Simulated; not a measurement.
Polarisabilities and homonuclear dispersion coefficients (atomic units). Method: scalar-relativistic Kohn-Sham, LB94 model potential, spin-polarised, spherical densities, finite nucleus; open shells are filled with parallel spins first (spin-orbit coupling, left out, can overturn this in heavy ions); Fermi nuclear charge, rms radius of each element as measured or else 0.836 A^(1/3) + 0.57 fm; computed with a radial shooting solver on a logarithmic mesh with Libxc functionals. Response by self-consistent Sternheimer equations with the Hartree and adiabatic LDA kernel, the relativistic mass of each level held fixed and spin-orbit coupling left out. For heavy and open-shell atoms this level of theory can miss by tens of per cent. "Uncoupled" leaves out the induced potential. Quadrupole and octupole values are given only where no p, d or f shell is open.

| species | configuration | alpha1 (bohr^3) | alpha1, uncoupled | alpha2 (bohr^5) | alpha3 (bohr^7) | C6 | C8 | recommended alpha1 |
|---|---|---|---|---|---|---|---|---|
| Li2+ | 1s1 | 0.05888 | 0.05869 | 0.02301 | 0.02294 | 0.009683 | 0.02165 | - |
| Tb | [Xe] 4f9 6s2 | 119.4 | 214.0 | - | - | 1602 | - | 170 +/- 20 |
| Hs | [Rn] 5f14 6d6 7s2 | 38.68 | 81.27 | - | - | 469.1 | - | 36 +/- 4 |
| Si+ | [Ne] 3s2 3p1 | 18.15 | 29.67 | - | - | 92.94 | - | - |
| W | [Xe] 4f14 5d4 6s2 | 54.81 | 110.8 | - | - | 623.6 | - | 68 +/- 15 |
| P | [Ne] 3s2 3p3 | 27.58 | 41.11 | - | - | 205.6 | - | 25 +/- 1 |
| Ra | [Rn] 7s2 | 168.4 | 284.9 | 5078 | 108500 | 2903 | 373700 | 246 +/- 4 |
| W+ | [Xe] 4f14 5d4 6s1 | 30.09 | 50.12 | - | - | 247.0 | - | - |
| Ti3+ | [Ar] 3d1 | 2.260 | 3.263 | - | - | 5.938 | - | - |

Recommended values: Schwerdtfeger and Nagle, table of static dipole polarisabilities (2023 update), measured or computed.

Time and hardware: 9 timed runs behind this took 0.09 to 3.1 s of wall time each (median 2.1 s), on one thread (processor not recorded).
